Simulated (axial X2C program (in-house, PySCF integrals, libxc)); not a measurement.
# What spin–orbit coupling does to MtSi

All values were computed with an in-house relativistic program for diatomic molecules. Spin-free means the one-electron spin-free X2C Hamiltonian; two-component (2c) means X2C with spin–orbit coupling and atomic mean-field two-electron Coulomb terms, the Gaunt term switched off, so the difference of the two also holds small scalar two-electron terms. Basis: Mt dyall-v2z [12s14p11d8f], Si dyall-v2z [7s7p1d] (cores contracted in-house); Gaussian nuclei, density fitting, unrestricted open shells. Masses: Mt 278 u (mass number), Si 27.977 u.

Spin-free state: M_S = 1/2, Λ = 2 (beyond evenly filled blocks: δ+α, δ+β, δ-α); fragments Mt + Si.

```tsv
level	Re (Å)	ωe (cm⁻¹)	De (eV)	μ (D)
PBE0	2.151	575.4	4.580	0.22
LDA	2.152	566.1	6.250	0.60
```

Dipoles are positive if Si is the positive end.

Within this multiplet, which Ω should lie lowest by the rule for regular and inverted multiplets?

The open δ shell holds three electrons, one hole, so the multiplet is inverted: Ω = Λ + 1/2 = 5/2. The PBE0 2c search agrees.

Two-component determinant lowest at the distance of the search:

Ω = 5/2 (⟨Sz⟩ = 0.50, ⟨Lz⟩ = 2.00 at PBE0); fragments Mt + Si.

```json
{"level": "PBE0", "Re (Å)": "2.161", "ωe (cm⁻¹)": "551.8", "De (eV)": "4.034", "μ (D)": "-0.06"}
{"level": "LDA", "Re (Å)": "2.163", "ωe (cm⁻¹)": "544.6", "De (eV)": "5.518", "μ (D)": "0.31"}
```

From the two tables, how do the constants change at the PBE0 level (2c against spin-free)?

At the PBE0 level Re goes up by 0.010 Å and ωe goes down by 23.6 cm⁻¹; De is not compared, since the atomic limits differ or miss part of their spin–orbit lowering.

One determinant describes the state; a PBE0 search over occupations chose it and may have missed a lower one. Dissociation energies refer to the lowest single-determinant-based atoms at the same level and basis. Density functionals use the spin component along the axis (collinear). The 2c atoms are single determinants rather than J levels; their spin–orbit lowering is only partly caught, and De is too large by that part. This holds for PBE0, LDA. Without a current term, density functionals place determinants with orbital angular momentum somewhat too high. The determinant is spin-polarised beyond a pure state at some levels (its spin-free form has ⟨S²⟩ too high), which makes Re and μ there less reliable.

Time and hardware: 4 timed runs behind this (inputs of 2 atoms) took 4.3 to 21 s of wall time each, on one thread of Arm Neoverse N1. The hosts were shared with other jobs, which can slow a run.
